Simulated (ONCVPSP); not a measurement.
# Logarithmic derivatives: Md (Z = 101), ONCV

ONCVPSP 4.0.1 input, shortened (lines: element, Z, core and valence counts, functional; n l f; lmax; l rc ep ncon nbas qcut; lloc lpopt rc5 dvloc0; l nproj debl; icmod fcfact rcfact), PBE, fully relativistic:

```
  Md 101.00   13    4        4      upf
    1    0    2.00
    2    0    2.00
    2    1    6.00
    3    0    2.00
    3    1    6.00
    3    2   10.00
    4    0    2.00
    4    1    6.00
    4    2   10.00
    4    3   14.00
    5    0    2.00
    5    1    6.00
    5    2   10.00
    5    3   13.00
    6    0    2.00
    6    1    6.00
    7    0    2.00
    3
    0    1.70    0.00    4    8    5.90
    1    2.05    0.00    3    7    5.60
    2    1.80    0.16    5   10    5.30
    3    1.15    0.00    4    9   14.70
    4    5    0.85    1.00
    0    2    1.40
    1    2    1.70
    2    2    1.50
    3    1    2.60
    3    2.00    1.10
```

Open shells are filled in proportion to 2j + 1.

In the d channel the program set the typed energies aside and used 0.050, 1.550 Ha (j = l + 1/2; the other j can differ).

The phase is arctan(r·R′/R) of the radial function R(r), unwrapped; energies in Ha, scanned from -4 to 5 Ha. A pole is an energy at which the radial function vanishes at the test radius. The pseudo phase is shifted by a multiple of π to meet the all-electron one at the reference energy, and phase errors are pseudo minus all-electron; the curves can meet again beyond the range given. Levels narrower than the energy grid can be missing from the lists of poles. Where the grid stepped over a known ghost or core level, its pole and its step of π were put in at the level’s energy.

| channel | radius (bohr) | reference energy (Ha) | poles, all-electron | poles, pseudo | unbroken range about the reference energy with phases within 0.05 rad | phase error 1 Ha above the reference energy (rad) |
| --- | --- | --- | --- | --- | --- | --- |
| s | 1.72 | -0.15 | -1.42 | -1.42 | the whole range | -0.000 |
| p3/2 | 2.09 | -0.81 | -0.02 | -0.02 | the whole range | -0.000 |
| p1/2 | 2.09 | -1.38 | -0.99 | -0.99 | the whole range | -0.000 |
| d5/2 | 1.83 | 0.05 | 3.11 | -0.70, 3.10 | above -0.7 | +0.000 |
| d3/2 | 1.83 | 0.05 | 2.81 | -0.17, 2.81 | above -0.2 | +0.000 |
| f7/2 | 1.17 | -0.16 | 2.30 | 2.31 | the whole range | +0.000 |
| f5/2 | 1.17 | -0.24 | 2.09 | 2.10 | the whole range | +0.000 |

Note: ghosts flagged at negative energy: s at -593.9 eV, p3/2 at -256.3 eV, d5/2 at -19.1 eV, p1/2 at -161.1 eV, d3/2 at -4.6 eV; no localised positive-energy state flagged. A true bound ghost makes a file unfit for plane-wave use.

Phases in the p1/2 channel:

```
E (Ha)  all-electron  pseudo
 -3.98         1.325   1.325
 -3.50         1.291   1.291
 -3.02         1.238   1.237
 -2.54         1.132   1.132
 -2.06         0.791   0.790
 -1.58        -0.918  -0.918
 -1.10        -1.522  -1.522
 -0.62        -1.687  -1.688
 -0.14        -1.802  -1.802
  0.34        -1.938  -1.938
  0.82        -2.187  -2.187
  1.30        -2.829  -2.829
  1.78        -3.825  -3.828
  2.26        -4.270  -4.273
  2.74        -4.449  -4.452
  3.22        -4.543  -4.547
  3.70        -4.602  -4.607
  4.18        -4.644  -4.651
  4.66        -4.678  -4.687
```

Timing: the ONCVPSP run behind this took 10 s of wall time on one thread (processor not recorded).
